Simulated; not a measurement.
Values are calculated unless marked as measured or tabulated.
Dispersion coefficients C6 (hartree bohr^6) between ground-configuration atoms and ions, from the Casimir-Polder integral (3/pi) of alpha_A(iw) alpha_B(iw). Level of theory: scalar-relativistic Kohn-Sham, LB94 model potential, spin-polarised, spherical densities, finite nucleus; open shells are filled with parallel spins first (spin-orbit coupling, left out, can overturn this in heavy ions); Fermi nuclear charge, rms radius of each element as measured or else 0.836 A^(1/3) + 0.57 fm (a radial shooting solver on a logarithmic mesh with Libxc functionals). Response by self-consistent Sternheimer equations with the Hartree and adiabatic LDA kernel, the relativistic mass of each level held fixed and spin-orbit coupling left out. For heavy and open-shell atoms this level of theory can miss by tens of per cent.

C6        Li2+     Tb     Hs    Si+      W      P     Ra     W+   Ti3+
Li2+  0.009683
Tb       1.868   1602
Hs       1.502  780.6  469.1
Si+     0.5742  357.3  206.7  92.94
W        1.487  961.1  531.8  239.0  623.6
P       0.8469  533.9  307.3  138.2  355.9  205.6
Ra       2.458   2155   1039  475.7   1283  711.2   2903
W+       1.063  579.6  339.9  150.4  388.9  223.7  772.2  247.0
Ti3+    0.2237  62.77  46.25  18.82  47.88  27.89  83.03  32.88  5.938

Static polarisabilities (bohr^3): Li2+ (1s1) 0.05888, Tb ([Xe] 4f9 6s2) 119.4, Hs ([Rn] 5f14 6d6 7s2) 38.68, Si+ ([Ne] 3s2 3p1) 18.15, W ([Xe] 4f14 5d4 6s2) 54.81, P ([Ne] 3s2 3p3) 27.58, Ra ([Rn] 7s2) 168.4, W+ ([Xe] 4f14 5d4 6s1) 30.09, Ti3+ ([Ar] 3d1) 2.260. The combination rule 2 Ca Cb / ((alpha_b/alpha_a) Ca + (alpha_a/alpha_b) Cb) gives 689.8 for Ra-P, against 711.2 from the integral.

Run times: 9 timed runs behind this took 0.09 to 3.1 s of wall time each (median 2.1 s), on one thread (processor not recorded).
